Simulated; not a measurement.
Cost and difference from CCSD(T) for [Be(Me)]+ (multiplicity 1, 68 basis functions): one start relaxed (with any descent from a saddle) and its vibrations computed at each level with the program in def2-TZVP; correlated levels with the program's default frozen cores. Costs are ratios of processor time on one shared machine, given to one figure, and levels within a factor of 2 count as equal; they include the program's searches for a lower electronic state, finite-difference vibrations and, for the cheapest levels, a share of start-up time. The cheapest run took about 8 core-seconds; the ratios of the correlated levels grow steeply with the size of the molecule.

End geometry at CCSD(T) (restricted):

```xyz
5

Be    -1.1170    -0.6930    -0.8236
C      0.0884     0.0549     0.0652
H      0.6968    -0.7148     0.5531
H     -0.3768     0.7009     0.8181
H      0.7085     0.6520    -0.6127
```
Charge +1, spin multiplicity 1.

```csv
level,relative cost,geometry steps,largest bond-length difference (Å),"mean absolute wavenumber difference, modes matched by rank (cm⁻¹)"
HF,1,7,0.010,96
MP2,3,7,0.011,21
r2SCAN,4,7,0.029,23
CCSD(T),20,7,zero by definition,zero by definition
```

CCSD(T) costs about 20 times the cheapest level here. Below it, the mean wavenumber difference runs from 21 cm⁻¹ (MP2) to 96 cm⁻¹ (HF).

CCSD(T) is a level with limits of its own, so these are differences from it and not errors.

MP2, CCSD(T): Frozen core orbitals: 1, fewer than the noble-gas cores hold.
